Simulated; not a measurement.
A structure relaxed at PBE-D4/def2-SVP, charge 0, singlet:

Cartesian coordinates in Å:
```
Au -0.518 1.406 2.138
N -0.063 0.370 0.485
C 0.944 0.514 -0.400
C 0.846 -0.466 -1.411
C -0.283 -1.216 -1.087
N -0.794 -0.681 0.052
H 1.679 1.313 -0.258
H 1.512 -0.609 -2.267
H -0.755 -2.076 -1.573
H -1.617 -0.963 0.589
F -0.951 2.409 3.732
```

(1) Give its formula, name or SMILES and point group.

(2) Summarise the bond lengths by kind (pairs closer than 1.2 times the sum of covalent radii, bridged metal pairs left out).

Results:

(1) Au(pzH)F (C₃H₄AuFN₂). Point group Cs (tolerance 0.1 Å).

(2) 2 × C–N 1.35 to 1.36 Å; 2 × C–C 1.39 to 1.41 Å; 1 × Au–N 2.00 Å; 1 × Au–F 1.93 Å; 1 × N–N 1.35 Å; 3 × C–H 1.09 Å; 1 × H–N 1.02 Å. The metal has 2 neighbours: N 2.00 Å, F 1.93 Å.

In the def2 sets Au takes a core potential; there is no spin–orbit coupling.

The PBE-D4/def2-SVP relaxation behind this (11 atoms in its input) took 15 s (wall time) on 4 threads of Intel Xeon at 2.5 GHz. The host was shared, so the time is rough. The program was a development build.
